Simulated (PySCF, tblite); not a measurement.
Isomers of C3H4O3S2Si, one GFN2-xTB conformer each. Single-point energies are computed at PBE0/pcSseg-1 (PySCF, gas phase, no added dispersion term), electronic only.

```csv
SMILES,GFN2-xTB relative energy (kcal/mol)
O=CO[Si]1(O)SC=CS1,0.0
O=C(O)[Si]1(O)SC=CS1,32.4
```

Conformers: `[O:1]=[CH:2][O:3][Si:4]1([OH:5])[S:6][CH:7]=[CH:8][S:9]1` with O1–C2–O3–Si4 0°, C2–O3–Si4–O5 0°, O3–Si4–O5–H 0°; `[O:1]=[C:2]([OH:3])[Si:4]1([OH:5])[S:6][CH:7]=[CH:8][S:9]1` with O1–C2–O3–H 0°, O1–C2–Si4–O5 1°, C2–Si4–O5–H -1°.

Question: What does PBE0/pcSseg-1 give for the same structures?

Answer: 
```json
{"SMILES": "O=CO[Si]1(O)SC=CS1", "PBE0/pcSseg-1 E (Eh)": "-1427.56617", "PBE0/pcSseg-1 (kcal/mol)": "0.0", "GFN2-xTB (kcal/mol)": "0.0", "point group": "Cs"}
{"SMILES": "O=C(O)[Si]1(O)SC=CS1", "PBE0/pcSseg-1 E (Eh)": "-1427.53183", "PBE0/pcSseg-1 (kcal/mol)": "21.6", "GFN2-xTB (kcal/mol)": "32.4", "point group": "Cs"}
```

Both levels put the same isomer lowest. As drawn, the higher has an Si–C bond, which the lower lacks.

Question: Which frontier levels, dipoles and rotational constants go with these structures?

Answer: 
```
              SMILES  HOMO (eV, PBE0/pcSseg-1)  LUMO (eV)  dipole (D)       A, B, C (MHz)
  O=CO[Si]1(O)SC=CS1                     -6.59      -0.78        1.74  1914, 780.0, 667.6
O=C(O)[Si]1(O)SC=CS1                     -6.44      -1.33        1.51  1550, 796.4, 742.5
```

Question: What happens when harmonic zero-point energies from GFN2-xTB frequencies are added?

Answer: 
```csv
SMILES,ZPE (kcal/mol),electronic (kcal/mol),with ZPE (kcal/mol)
O=CO[Si]1(O)SC=CS1,45.6,0.0,0.0
O=C(O)[Si]1(O)SC=CS1,45.3,21.6,21.3
```

The zero-point energies span 0.3 kcal/mol. The order is unchanged.

Wall time of the runs with 13 atoms in the input: PBE0/pcSseg-1 NMR shielding in PySCF (2 runs), 73 s each. They ran on one thread of Arm Neoverse N1. Each time covers all that its run computed. The hosts were shared, so the times are rough.
